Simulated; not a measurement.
Series: hydrosilsesquioxane cages (HSiO1.5)n. All species are isolated molecules in the gas phase. Each species was relaxed from one start; no search for lower structures was made at this level. All members: neutral, multiplicity 1. Level: PBE0-D3(BJ)/def2-SVP // PBE-D3(BJ)/def2-SVP, beside PBE-D3(BJ)/def2-SVP at the same geometries.  Orbital energies are measured against the vacuum level.

| species | HOMO, PBE (eV) | HOMO, PBE0-D3(BJ) (eV) |
|---|---|---|
| (HSiO1.5)6 cage, 3-membered prism | -7.72 | -9.47 |
| (HSiO1.5)4 cage, tetrahedron | -7.65 | -9.45 |
| (HSiO1.5)20 cage, dodecahedron | -7.43 | withheld |
| (HSiO1.5)10 cage, 5-membered prism | -7.32 | -9.03 |
| (HSiO1.5)12 cage, 6-membered prism | -7.30 | -9.01 |
| (HSiO1.5)8 cage, 4-membered prism | -7.20 | -8.94 |

**Question.** Fit y = a + b·x, y being the HOMO at the first level, to the 5 complete rows by least squares, with x = the PBE value in eV. Give a, b and the rms residual, and predict the withheld value.

**Answer.** Means of the 5 rows: x̄ = -7.438, ȳ = -9.18 eV. Σ(x − x̄)² = 0.21408 and Σ(x − x̄)(y − ȳ) = 0.2373, so b = 1.108 and a = ȳ − b·x̄ = -0.939 eV. The rms residual is 0.024 eV. At x = -7.43 the line gives -9.17 eV. The run for (HSiO1.5)20 cage, dodecahedron gave -9.08 eV, so the line is off by 0.09 eV, more than twice the rms residual.

Codes: unnamed code.
